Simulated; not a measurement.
`O=C1OCC(F)O1` + H₂ → ethylene carbonate + H–F at 600 K and 1 bar (hydrogenolysis of a C–F bond).

Computed with an electronic-structure code on PBE0-D4/def2-TZVP structures; ΔE is electronic, products minus reactants. CCSD(T)/CBS adds triple-zeta CCSD(T) − MP2 to the extrapolated MP2 energy (def2 sets, frozen cores). This one scheme is used for every species.

```csv
species,CCSD(T)/CBS energy (Eh),H − E (kJ/mol),S (J/(mol·K))
`O=C1OCC(F)O1`,-441.27136,230.6,398.0
H₂,-1.17544,43.9,150.8
`O=C1OCCO1`,-342.07891,246.3,368.5
H–F,-100.39570,42.3,194.0
```

H − E and S are ideal-gas, rigid-rotor, harmonic terms from PBE0-D4/def2-TZVP, for one conformer and one mirror image of each species. For small species the MP2-based limit differs from directly extrapolated CCSD(T) by up to some mEh (0.8 for H₂); such offsets cancel only in part. 1 Eh = 2625.50 kJ/mol, R = 8.31446 J/(mol·K).

Problem. By hand: ΔE, ΔH, ΔS and ΔG.

Solution. ΔE = (-342.07891) + (-100.39570) − (-441.27136) − (-1.17544) = -0.02781 Eh = -73.0 kJ/mol. Δ(H − E) = 246.3 + 42.3 − 230.6 − 43.9 = 14.1, so ΔH = -58.9 kJ/mol. ΔS = 368.5 + 194.0 − 398.0 − 150.8 = 13.7 J/(mol·K). ΔG = -58.9 − 600 × (13.7)/1000 = -67.1 kJ/mol.

Problem. By hand: the equilibrium constant, and the temperature at which ΔG would vanish if ΔH and ΔS stayed fixed.

Solution. log₁₀ K = −ΔG/(RT ln 10) = 5.8. ΔH and −TΔS have one sign here, so there is no such temperature.

The number of gas molecules stays the same, so ΔS is small and ΔH decides. A doubt of 5 kJ/mol in ΔE shifts log₁₀ K by 0.4 here. Other conformers and mirror images would add mixing entropy, several J/(mol·K) or more a flexible species. These are equilibria of isolated gas molecules and say nothing of rates. Largest T1 diagnostic: 0.014 (customary marks: 0.02 for closed shells, 0.045 for open ones).

Wall times of runs on species here (2 to 10 atoms): PBE0-D4/def2-TZVP relaxation (4 runs), 0.15 to 44 s each; PBE0-D4/def2-TZVP vibrational analysis (4 runs), 0.15 s to 3.1 min each. They ran on 2 to 4 threads of Arm Neoverse V1 (where recorded). Some hosts were shared with other jobs. The program was a development build.
